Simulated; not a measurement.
Gas-phase electronic energies from the program, PBE0-D4/def2-TZVP geometries. CBS: MP2 limit from def2 TZ/QZ plus the TZ coupled-cluster correction, frozen cores. This one scheme is used for every species. DFT in def2-TZVPP. Each species was taken in one conformer, which may not be the lowest.

`FC(Cl)O[SiH3]` + NH₃ → `NC(F)O[SiH3]` + HCl  (substitution at a C–Cl bond)

```json
{"level": "BLYP-D4", "ΔE (kcal/mol)": "-4.8"}
{"level": "PBE0", "ΔE (kcal/mol)": "-6.6"}
{"level": "BHLYP", "ΔE (kcal/mol)": "-8.0"}
{"level": "LC-ωPBE", "ΔE (kcal/mol)": "-8.2"}
{"level": "RPA@PBE/def2-TZVPP", "ΔE (kcal/mol)": "-7.4"}
{"level": "MP2/def2-TZVPP", "ΔE (kcal/mol)": "-6.8"}
{"level": "HF/CBS(def2)", "ΔE (kcal/mol)": "-9.0"}
{"level": "CCSD/CBS(def2)", "ΔE (kcal/mol)": "-7.2"}
```

Q: What does CCSD(T)/CBS give? (Best estimate.)

A: the program gave: -6.5 kcal/mol. The listed levels differ from it by 1.7, -0.1, -1.5, -1.7, -0.9, -0.3, -2.5, -0.7 kcal/mol.

Largest T1 diagnostic among the species: 0.012.

At CCSD(T), def2-SVP lies −4.7 kcal/mol from the extrapolated value and def2-TZVPP −0.9 kcal/mol. Leaving LDA and LC-ωPBE aside and taking each functional with its dispersion term where it has one, the values, not all of them listed here, spread over 2.9 kcal/mol, from CAM-B3LYP-D4 to revPBE-D4. LDA lies −2.0 kcal/mol from PBE without D4. From r2SCAN to r2SCAN0 (25 % exact exchange), in def2-TZVPP and without D4, ΔE moves by −1.0 kcal/mol.

CCSD(T)/CBS has its own doubt, a few kJ/mol and more with outer-core shells, so smaller differences from it don't rank the levels.

Wall-clock times of runs on species here (2 to 11 atoms): BLYP-D4/def2-TZVPP single point (4 runs), 0.2 to 1.7 s each; CAM-B3LYP-D4/def2-TZVPP single point (4 runs), 0.25 to 2.8 s each; B3LYP-D4/def2-TZVPP single point (4 runs), 0.25 to 3.5 s each; PBE0-D4/def2-TZVP vibrational analysis (4 runs), 1.5 s to 2 min each. They ran on 2 to 4 threads of various AMD EPYC and Arm Neoverse processors (where recorded). Some hosts were shared, and the program was a development build.
